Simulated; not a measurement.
Input (CCSD(T)/def2-SVPD):

Input:
```yaml
crystal:
  periodic: [false, false, false]
  atoms:
    - {symbol: Ga, position_ang: [0.80512851, -0.01448369, -0.09027700]}
    - {symbol: Cl, position_ang: [-0.85253169, 1.35517224, -1.18932167]}
    - {symbol: Cl, position_ang: [-0.61564382, -1.32876081, 1.35394444]}
basis:
  gaussian:
    orbitals: def2-SVPD
total_charge: -1
magnetization: {spin_polarized: false}
correlation: {method: ccsd_t, electrons: outside_noble_gas}
```

Output:

```
Functional definition: HF
integrals: 0.09 GiB planned
851 factors; integrals over basis functions are off by at most 3.3e-4 eV
mean field: 0.41 GiB planned
mean field evaluation 1: about -77331.6649 eV, gradient 1.0e1 eV
mean field evaluation 2: about -77331.6998 eV, gradient 1.0e1 eV
mean field evaluation 4: about -77332.1195 eV, gradient 1.3e0 eV
mean field evaluation 8: about -77332.1304 eV, gradient 2.9e-4 eV
mean field evaluation 16: about -77332.0880 eV, gradient 1.3e0 eV
mean field -77332.13045074 eV, -2841.9033764642 hartree, gradient 1.2e-6 eV, S^2 0.000000; 0 other end points of the search recorded, 0 dependent functions left out
24 core orbitals not correlated
reference -77332.13045074 eV, -2841.9033764642 hartree; 9, 9 occupied and 59, 59 virtual orbitals, 851 factors
second order -9.65027048 eV of doubles, -0.00000000 eV of singles
coupled cluster: 0.18 GiB planned
cycle   1  -10.22970472 eV  change   -5.8e-1 eV  update   7.8e-2
cycle   2  -10.45293702 eV  change   -2.2e-1 eV  update   2.6e-2
cycle   3  -10.49962748 eV  change   -4.7e-2 eV  update   1.3e-2
cycle   4  -10.49548828 eV  change    4.1e-3 eV  update   3.3e-3
cycle   5  -10.49398839 eV  change    1.5e-3 eV  update   1.1e-3
cycle   6  -10.49404628 eV  change   -5.8e-5 eV  update   4.3e-4
cycle   7  -10.49410176 eV  change   -5.5e-5 eV  update   1.5e-4
cycle   8  -10.49412664 eV  change   -2.5e-5 eV  update   5.4e-5
cycle   9  -10.49412843 eV  change   -1.8e-6 eV  update   1.7e-5
perturbative correction -0.31499541 eV, -0.0115758679 hartree
Total energy: -77342.93957459 eV, -2842.3006044388 hartree
```
